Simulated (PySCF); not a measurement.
These 2 structures share the formula C3H11FSi2. Method used: PBE0-D3(BJ)/def2-SVP geometry optimisation, gas phase in PySCF. One conformer each; no zero-point energy, no entropy. No frequencies were run at this level. Point groups hold within 0.08 Å.

Question: Order them by energy at this level, lowest first, and give relative energies in kcal/mol.
A. `[F:1][CH2:2][C@@H:3]([SiH3:4])[CH2:5][SiH3:6]` with F1–C2–C3–Si4 172°, C2–C3–C5–Si6 58°
B. `[CH3:1][C@H:2]([F:3])[CH:4]([SiH3:5])[SiH3:6]` with C1–C2–C4–Si5 77°

Answer: B (0.0), A (6.5).

| SMILES | E (Eh) | E rel (kcal/mol) | dipole (D) | point group | A, B, C (MHz) |
| --- | --- | --- | --- | --- | --- |
| C[C@H](F)C([SiH3])[SiH3] | -798.93678 | 0.0 | 1.38 | C1 | 2387, 1804, 1236 |
| FC[C@@H]([SiH3])C[SiH3] | -798.92649 | 6.5 | 1.80 | C1 | 3148, 1304, 973.1 |

Question: How do the relative energies change in single points at CAM-B3LYP/pcSseg-1 (no added dispersion term) on the same geometries?

Answer: 
```
                  SMILES  PBE0-D3(BJ)/def2-SVP (kcal/mol)  CAM-B3LYP/pcSseg-1 (kcal/mol)  shift
C[C@H](F)C([SiH3])[SiH3]                              0.0                            0.0    0.0
 FC[C@@H]([SiH3])C[SiH3]                              6.5                            5.8   -0.7
```

Each column counts from its own lowest isomer. The order is unchanged; the largest shift is 0.7 kcal/mol.

Wall-clock times with 17 atoms in the input: CAM-B3LYP/pcSseg-1 NMR shielding (2 runs), 28 to 29 s each; PBE0-D3(BJ)/def2-SVP geometry optimisation (2 runs), 56 s to 2.6 min each. They ran on one thread (processor not recorded). Each time covers all that its run computed.
